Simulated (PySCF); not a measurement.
Here is a computed PBE0-D3(BJ)/def2-SVP geometry (Å):
```
atom  x, y, z in Å
C1    -3.1632    1.4194   -0.6245
C2    -2.0189    1.0636   -0.4427
C3    -0.6633    0.6715   -0.2375
C4     0.3586    1.6142   -0.4410
C5     1.6901    1.2775   -0.2529
C6     2.0315   -0.0214    0.1467
C7     3.4030   -0.3797    0.3443
N8     4.5149   -0.6661    0.5035
C9     1.0229   -0.9724    0.3531
C10   -0.3098   -0.6349    0.1649
C11   -1.3777   -1.6816    0.3870
F12   -2.2417   -1.3046    1.3286
F13   -0.8458   -2.8447    0.7721
F14   -2.0707   -1.9099   -0.7281
H15   -4.1814    1.7260   -0.7809
H16    0.0858    2.6237   -0.7517
H17    2.4747    2.0183   -0.4146
H18    1.2858   -1.9835    0.6636
```

Charge 0, singlet.

(1) Read off the bonds between heavy atoms and their formal orders.

(2) Give the structure as a SMILES string.

(3) What is the point group of this geometry?

(4) Which rings does it hold (smallest set)?

(5) Classify the heavy atoms.

(6) What is the arrangement about C6?

(7) What is the arrangement about C10?

## Answers

(1) C1–C2 1.21 Å (triple); C2–C3 1.43 Å (single); C3–C4 1.41 Å (aromatic); C4–C5 1.39 Å (aromatic); C5–C6 1.40 Å (aromatic); C6–C7 1.43 Å (single); C7–N8 1.16 Å (triple); C6–C9 1.40 Å (aromatic); C9–C10 1.39 Å (aromatic); C10–C11 1.51 Å (single); C11–F12 1.33 Å (single); C11–F13 1.34 Å (single); C11–F14 1.33 Å (single); C3–C10 1.41 Å (aromatic). Bonds to hydrogen (Å): C1–H15 1.07; C4–H16 1.09; C5–H17 1.09; C9–H18 1.09.

(2) `C#Cc1ccc(C#N)cc1C(F)(F)F`, C10H4F3N. Among its features: nitrile, alkyne, benzene ring, CF3 group and C–F bond.

(3) Cs (tolerance 0.08 Å).

(4) C3–C4–C5–C6–C9–C10 (6 members, 0.00 Å rms from planarity).

(5) C1: terminal alkyne carbon; C2: alkyne carbon; C3: substituted aromatic carbon; C4: aromatic CH carbon; C5: aromatic CH carbon; C6: substituted aromatic carbon; C7: nitrile carbon; N8: nitrile nitrogen; C9: aromatic CH carbon; C10: substituted aromatic carbon; C11: CF3 carbon; F12/F13/F14: fluorine of a CF3 group.

(6) It has 3 neighbours (C5, C7, C9) and is planar (angles 120.3°, 120.0° and 119.7°, sum 360.0°, 0.00 Å off the plane of its three neighbours).

(7) It has 3 neighbours (C9, C11, C3) and is planar (angles 120.4°, 120.3° and 119.4°, sum 360.0°, 0.00 Å off the plane of its three neighbours).

Run time: the PBE0-D3(BJ)/def2-SVP geometry optimisation behind this (18 atoms in its input) needed 9 min of wall time on one thread (processor not recorded).
